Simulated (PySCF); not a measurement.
³³S chemical shifts

How the numbers were obtained: σ from GIAO-PBE0/pcSseg-1, geometry from GFN2-xTB, in PySCF (single conformer, one averaged value for each set of equivalent atoms, isolated molecule, no relativistic terms).

Shieldings were converted by a linear fit to measured shifts: ³³S: δ = 158.28 − 0.937σ (rms 33.3 ppm, 20 shifts vs sulfate, solution or neat liquid). Occasional misses reach two or three times the rms, and more in compound classes unlike the fitted ones.

(1) Give the ³³S shifts of `CC(=S)[C@@H]1[SiH2]SCS[C@@H]1F`.

(2) Order these by ³³S shift, lowest first.
A. C#Cc1pccs1
B. OCP1(=S)CCOCC1
C. O=P1(CO)CCSCC1
D. C#C/C=C\C(=S)CCNC

Answers

(1) 
```
                                                             compound                                       environment  δ (ppm)
[CH3:1][C:2](=[S:3])[C@@H:4]1[SiH2:5][S:6][CH2:7][S:8][C@@H:9]1[F:10]                                 S3: thione sulfur      608
[CH3:1][C:2](=[S:3])[C@@H:4]1[SiH2:5][S:6][CH2:7][S:8][C@@H:9]1[F:10]                                S8: sulfide sulfur     -208
[CH3:1][C:2](=[S:3])[C@@H:4]1[SiH2:5][S:6][CH2:7][S:8][C@@H:9]1[F:10]  S6: sulfur bonded to C, Si, in a 6-membered ring     -398
```

(2) B (-608 ppm, sulfur bonded to P), C (-287 ppm, sulfide sulfur), A (35 ppm, aromatic ring sulfur), D (731 ppm, thione sulfur).

Time and hardware: 5 timed runs behind this (PBE0/pcSseg-1 NMR shielding; inputs of 10 to 21 atoms) took 12 s to 2.4 min of wall time each (median 82 s), on one thread of various Arm Neoverse and Intel Xeon processors (where recorded). Some hosts were shared, so the times are rough.
